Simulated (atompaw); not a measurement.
PBE PAW (atompaw) dataset for curium (Cm), non-relativistic all-electron reference.

atompaw 4.2.0.5 input, output lines left out:

```
Cm 96
GGA-PBE loggrid 2001 logderivrange -3 5 201
7 7 6 5 0 0
7 1 0
6 2 1
5 3 7
0 0 0
c
c
c
c
c
c
v
c
c
c
c
c
v
c
c
c
v
c
v
3
3.00 2.75 2.50 2.75
y
0.95
n
y
1.85
n
y
3.25
n
y
1.8
n
custom polynom vanderbiltortho gaussian
4 0 troulliermartins
3.00
3.00
3.00
3.00
3.00
3.00
1.50
1.50
```

All-electron outer shells of the reference configuration (PBE, non-relativistic, ld1.x):

```csv
shell,level (eV),outermost node (bohr),outermost maximum (bohr)
6s,-39.55,0.83,1.43
6p,-24.28,0.86,1.57
5f,-14.85,0.39,0.87
6d,-3.66,0.98,2.11
7s,-3.56,1.89,3.90
7p,-1.43,2.17,4.88
```

(1) Estimate the cutoffs (Ry, on a coarse ladder) from which the occupation-weighted sum of valence levels, in a spherical-Bessel basis at the reference potential, stays within 10 and 1 mRy of its value at 400 Ry.

(2) Does the potential have ghost states?

(3) Is the overlap operator S = 1 + Σ q|β⟩⟨β| positive definite (Bessel basis up to 400 Ry)?

(4) Which valence shell sets the plane-wave cutoff?

## Answers

(1) 90 Ry and 140 Ry.

(2) Ghost states, extra bound levels that the all-electron valence spectrum of the same l lacks: s at -42.2 eV, p at -25.0 eV. A true bound ghost makes a file unfit for plane-wave use.

(3) Yes: its lowest eigenvalue is 0.47 (s channel).

(4) 5f: its level needs 90 Ry to come within 1 mRy, against 10 Ry for 6d.

Timing: the atompaw run behind this took 1.4 s on one thread (processor not recorded).
